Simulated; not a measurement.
The gradient vanishes at this geometry of [PbH3]+.

```xyz
4

Pb     0.0000     0.0000     0.0000
H      1.7344     0.0000     0.0000
H     -0.8672     1.5020     0.0000
H     -0.8672    -1.5020     0.0000
```
Charge +1, spin multiplicity 1.

Problem. Is this stationary point a minimum or a saddle point for frozen-core CCSD(T)/def2-TZVP with def2 ECPs, restricted as run? Give the evidence from the Hessian.

Solution. Minimum. Vibrational wavenumbers (cm⁻¹): 587, 587, 670, 1887, 1965, 1965. Frozen orbitals beyond the core potentials: 4. Spin–orbit coupling is left out, which matters for heavy atoms.
